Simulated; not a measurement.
Results of a calculation; reference values are marked as such.
All-electron atom: the plutonium ion Pu21+ in [Xe] 4f14 5d5.

Level of theory: scalar-relativistic Kohn-Sham, r2SCAN, spin-polarised, spherical densities, finite nucleus; open shells are filled with parallel spins first (spin-orbit coupling, left out, can overturn this in heavy ions); meta-GGA in the generalised Kohn-Sham scheme; Fermi nuclear charge, rms radius 5.8948 fm (a radial shooting solver on a logarithmic mesh with Libxc functionals).

Energy parts (eV):
| part | energy |
|---|---|
| total | -799992.48 |
| kinetic | 948886.35 |
| electron-nucleus | -1997418.11 |
| Hartree | 261408.56 |
| exchange-correlation | -12869.28 |

Orbitals (lengths in bohr, moments of r in powers of bohr; <r^-3> diverges for s and p1/2):
| orbital | occ. | eigenvalue (eV) | <r^-3> | <1/r> |
|---|---|---|---|---|
| 1s up | 1 | -122789.6 | - | 127.4 |
| 1s down | 1 | -122789.6 | - | 127.4 |
| 2s up | 1 | -23574.61 | - | 30.08 |
| 2s down | 1 | -23572.50 | - | 30.08 |
| 2p up | 3 | -19529.99 | 52100 | 24.83 |
| 2p down | 3 | -19528.21 | 52110 | 24.83 |
| 3s up | 1 | -6359.148 | - | 11.09 |
| 3s down | 1 | -6358.719 | - | 11.09 |
| 3p up | 3 | -5238.005 | 12790 | 9.612 |
| 3p down | 3 | -5237.428 | 12790 | 9.612 |
| 3d up | 5 | -4293.542 | 1390 | 8.886 |
| 3d down | 5 | -4292.178 | 1389 | 8.885 |
| 4s up | 1 | -1990.041 | - | 4.852 |
| 4s down | 1 | -1988.495 | - | 4.847 |
| 4p up | 3 | -1621.374 | 3428 | 4.258 |
| 4p down | 3 | -1620.132 | 3420 | 4.254 |
| 4d up | 5 | -1259.588 | 342.8 | 3.849 |
| 4d down | 5 | -1257.946 | 342.4 | 3.848 |
| 4f up | 7 | -881.7362 | 77.77 | 3.515 |
| 4f down | 7 | -879.8117 | 77.91 | 3.518 |
| 5s up | 1 | -783.2528 | - | 2.263 |
| 5s down | 1 | -775.0990 | - | 2.281 |
| 5p up | 3 | -660.9919 | 925.6 | 2.000 |
| 5p down | 3 | -651.4061 | 941.4 | 2.012 |
| 5d up | 5 | -529.6259 | 87.16 | 1.768 |
| 5d down | 0 | -519.1378 | 88.44 | 1.777 |

The highest occupied level is 5d up at -529.63 eV. The electron density at the nucleus is 8.021e+06 e/bohr^3 (large components only). The density falls to 0.001 e/bohr^3 at r = 1.72 bohr.

Timing: the run behind this needed 0.24 s (wall time) on one thread (processor not recorded).
